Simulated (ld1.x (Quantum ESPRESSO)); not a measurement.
BLYP PAW dataset for arsenic (As), scalar-relativistic all-electron reference.

As, PAW, made with ld1.x (Quantum ESPRESSO) 7.5 (BLYP, scalar-relativistic). Core [Ne] 3s2, reference 3p6 3d10 4s2 4p3. Waves: 4s (bound): rcut 1.55, rcutus 1.70 bohr; 4s channel at -0.25 Ry: rcut 1.55, rcutus 1.70 bohr; 3p (bound): rcut 1.15, rcutus 1.20 bohr; 4p (bound): rcut 1.15, rcutus 1.20 bohr; 3d (bound): rcut 0.50, rcutus 0.60 bohr; 3d channel at -2.35 Ry: rcut 0.50, rcutus 0.60 bohr; 4f channel at 0.4 Ry: rcut 1.05, rcutus 1.20 bohr; 4f channel at 2.4 Ry: rcut 1.05, rcutus 1.20 bohr. Local part: all-electron potential smoothed inside 1.50 bohr (lloc = -2). Core correction: Bessel-smoothed model core inside 0.30 bohr. Augmentation charge: PSQ, inside the norm-conserving radii.

All-electron outer shells of the reference configuration (BLYP, scalar-relativistic, ld1.x):

```tsv
shell	level (eV)	outermost node (bohr)	outermost maximum (bohr)
2p	-1304.13	–	0.14
3s	-189.95	0.25	0.52
3p	-133.43	0.22	0.52
3d	-40.52	–	0.47
4s	-14.41	0.73	1.61
4p	-5.07	0.78	1.97
```

Task: Does the generator finish with these settings?

Result: Yes, a potential is produced and its reference levels are reproduced.

Task: Estimate the cutoffs (Ry, on a coarse ladder) from which the occupation-weighted sum of valence levels, in a spherical-Bessel basis at the reference potential, stays within 10 and 1 mRy of its value at 400 Ry.

Result: over 300 Ry and over 300 Ry.

Task: Does the potential have ghost states?

Result: No extra level below or beside the all-electron valence levels (s, p, d, f tested).

Task: Is the overlap operator S = 1 + Σ q|β⟩⟨β| positive definite (Bessel basis up to 400 Ry)?

Result: Yes: its lowest eigenvalue is 0.09 (p channel).

Task: Which valence shell sets the plane-wave cutoff?

Result: 3d: its level needs over 300 Ry to come within 1 mRy, against 140 Ry for 4p.

Its largest configuration-test error is -1.0 meV (3p6 3d10 4s2 4p2). Test run stopped at test 4 of 7 (negative rho), 2 before it not solved. Not counted: 3p6 3d10 4s2 4p1 (solver errors, printed error -6229 eV); 3p6 3d10 4s2 4p0 (solver errors, printed error -6113 eV).

Cost: the run behind this took 2.1 s (wall time) on one thread (processor not recorded).
